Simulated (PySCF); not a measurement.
[Pb(CN)2]2+ at several levels of theory

Computed with PySCF 2.14.0 (density fitting, no spin-orbit coupling) at the geometry relaxed with PBE0:

```xyz
5
[Pb(CN)2]2+ (singlet)
Pb    0.0000    0.0000    0.6744
C     2.0563    0.0000    0.6748
N     3.2254    0.0000    0.6759
C    -2.0563    0.0000    0.6748
N    -3.2254    0.0000    0.6759
```

```csv
level,basis,state,HOMO (eV),gap (eV),charge on Pb1 (e),dipole about the centre of mass (D),largest force component (eV/Å)
PBE0,"Pb def2-SVP with ECP60, C def2-SVP, N def2-SVP",singlet,-21.74,5.13,1.44,0.00,0.00
PBE0,"Pb def2-TZVP with ECP60, C def2-TZVP, N def2-TZVP",singlet,-21.67,5.23,1.83,0.00,0.78
```

Charges are Mulliken's, which hang on the basis. The relaxation used the grid (50, 194), these runs (75, 302) or, all-electron (x2c bases, spin-free X2C Hamiltonian), (99, 590).

(1) A further run in the first row's basis gives HOMO (eV) -20.55, gap (eV) 3.21, charge on Pb1 (e) 1.44, dipole about the centre of mass (D) 0.01, largest force component (eV/Å) 0.83. Which level was it?
A. TPSS
B. r2SCAN

## Answers

(1) B. The others give HOMO -20.25 eV (TPSS).

Time and hardware: 4 timed runs behind this (inputs of 5 atoms) needed 4.2 to 9.5 s of wall time each, on 2 threads of Arm Neoverse V2. The hosts were shared, so the times are rough.
